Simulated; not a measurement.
Fr77+, configuration [Ne] (the NIST ground configuration).

Method: Dirac Kohn-Sham, LB94 model potential, spin-unpolarised, spherical densities, finite nucleus; Fermi nuclear charge, rms radius 5.6951 fm; computed with a radial shooting solver on a logarithmic mesh with Libxc functionals.

Energy parts (hartree):
part                   energy
kinetic            19976.8296
electron-nucleus  -36769.4593
Hartree             1004.3691
(The LB94 potential has no energy functional, so no total or exchange-correlation energy is given.)

Orbitals (lengths in bohr, moments of r in powers of bohr; <r^-3> diverges for s and p1/2):
| orbital | occ. | eigenvalue (hartree) | <r^-3> |
|---|---|---|---|
| 1s1/2 | 2 | -4013.289 | - |
| 2s1/2 | 2 | -951.6173 | - |
| 2p1/2 | 2 | -931.0826 | - |
| 2p3/2 | 4 | -819.9719 | 30050 |

The highest occupied level is 2p3/2 at -22313 eV. The density falls to 0.001 e/bohr^3 at r = 0.27 bohr. The electron density at the nucleus is 3.924e+06 e/bohr^3.

The calculation behind this took 0.07 s (wall time) on one thread (processor not recorded).
